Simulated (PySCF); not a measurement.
# How methods differ on the ionisation energy of Am⁵³⁺

Am⁵³⁺ [Kr] 4d6 (5D) → Am⁵⁴⁺ [Kr] 4d5 (6S), as a difference of total energies. Computed with PySCF 2.14 in an uncontracted even-tempered set (18 s from 7.4 bohr⁻², ratio 2.5; 14 p from 9.7 bohr⁻², ratio 2.5; 8 d from 9.7 bohr⁻², ratio 2.5; 4 f from 43 bohr⁻², ratio 2.7; 3 g from 65 bohr⁻², ratio 2.7), with scalar relativity by spin-free X2C-1e. The calculations carry no spin-orbit coupling.

```tsv
method	ionisation energy (eV)
UHF	3194.7
MN15	3202.5
BP86	3199.2
```

Spin-orbit coupling is strong in these open shells (close to jj coupling). The scalar numbers leave it out and a first-order estimate fails, so it can dominate the gap to the real levels.

Breit and QED terms and the two-electron picture change are absent.

For comparison: 3178 ± 5 eV (theoretical estimate listed by NIST; NIST Atomic Spectra Database, ionization energies).
